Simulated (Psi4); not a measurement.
Someone meant to run PBE/pcseg-1 run with Psi4 1.11 on silylarsine (H₅AsSi), singlet, at a GFN2-xTB geometry.

Input for Psi4:
```
memory 2 GB

molecule {
0 1
Si
As 1 2.322651
H  1 1.468874 2 109.621230
H  1 1.468792 3 107.704279 2 119.272972
H  7 1.467757 4 107.333324 3 -115.278007
H  2 1.501059 1 92.649845 5 43.811013
H  2 1.501192 6 89.360519 1 92.552323
}

set {
  basis pcseg-1
}

energy('pbe')
print_variables()
```

The log (banner, timings and long lists left out):

```
Traceback (most recent call last):
  File "psi4", line 375, in <module>
  File "<string>", line 15, in <module>
  File "site-packages/psi4/driver/molutil.py", line 288, in geometry

RuntimeError:
Fatal Error: Error finding defined anchor atom 7
The most recent 5 function calls were:

psi::PsiException::PsiException(std::__cxx11::basic_string<char, std::char_traits<char>, std::allocator<char> >, char const*, int)

Printing out the relevant lines from the Psithon --> Python processed input file:
    from psi4.driver.wrapper_database import database, db, DB_RGT, DB_RXN
    from psi4.driver.wrapper_autofrag import auto_fragments
    psi4_io = core.IOManager.shared_object()
    core.set_memory_bytes(2000000000)

--> geometry("""
    0 1
    Si
    As 1 2.322651
    H  1 1.468874 2 109.621230
    H  1 1.468792 3 107.704279 2 119.272972

!----------------------------------------------------------------------------------!
!                                                                                  !
! Fatal Error: Error finding defined anchor atom 7                                 !
! The most recent 5 function calls were:                                           !
! psi::PsiException::PsiException(std::__cxx11::basic_string<char,                 !
!     std::char_traits<char>, std::allocator<char> >, char const*, int)            !
!                                                                                  !
!----------------------------------------------------------------------------------!
```

### Question
Why isn't this the intended calculation, and what should change?

### Answer
Row 5 of the Z-matrix refers to an atom that comes later. The program stops before any SCF cycle: `Fatal Error: Error finding defined anchor atom 7`. Mend: refer to earlier atoms only.
```diff
 H  1 1.468792 3 107.704279 2 119.272972
-H  7 1.467757 4 107.333324 3 -115.278007
+H  1 1.467757 4 107.333324 3 -115.278007
 H  2 1.501059 1 92.649845 5 43.811013
```
The mended run converges to -2527.60784 Eh.
